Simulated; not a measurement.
Pulling on the H–H spacing in H4 chain (multiplicity 1 held). Energies count from the point at 0.900 Å.
Geometry at that point (charge 0, multiplicity 1):
```xyz
4

H      0.0000     0.0000     0.0000
H      0.0000     0.0000     0.9000
H      0.0000     0.0000     1.8000
H      0.0000     0.0000     2.7000
```

Restricted levels (R-, RO-) in cc, def2 and unpolarised 6-31G sets keep to the state of the molecule at rest. Unrestricted levels (U-) break spin symmetry where that is lower. Full CI gives the lowest state of the spin. Levels need not reach the same state.

Programs: an electronic-structure code (Gaussian basis) for Hartree–Fock, density functionals and correlated methods. Values without a source in brackets are computed.

The comparison value is 7.573 eV (FCI/cc-pVTZ). Full CI is exact for the correlated electrons in its own basis alone.

Question: Order these levels by the size of their error in the energy at R = 3.600 Å, against full CI in the same basis, smallest first: R-HF/cc-pVTZ, R-SCS-MP2/cc-pVTZ, R-MP2/cc-pVTZ, U-HF/cc-pVTZ, R-CCSD/cc-pVTZ. Give each level's value less the comparison value.

Answer: R-CCSD/cc-pVTZ (-0.430 eV), R-SCS-MP2/cc-pVTZ (1.825 eV), U-HF/cc-pVTZ (-2.540 eV), R-MP2/cc-pVTZ (2.953 eV), R-HF/cc-pVTZ (8.203 eV)

Although it comes first here, R-CCSD has broken down at this spacing: it is not variational and falls below full CI, which is a failure of coupled cluster on a closed-shell reference and not the true energy of the stretched chain.

Doubts at one or more of the structures used: a restricted determinant that unrestricted orbitals would lower (R-HF/cc-pVTZ, R-SCS-MP2/cc-pVTZ, R-MP2/cc-pVTZ, R-CCSD/cc-pVTZ); a spin-contaminated determinant (U-HF/cc-pVTZ); other coupled-cluster roots lie near (R-CCSD/cc-pVTZ); T1 above 0.05 (R-CCSD/cc-pVTZ).

The program is a quantum-chemistry and plane-wave code.
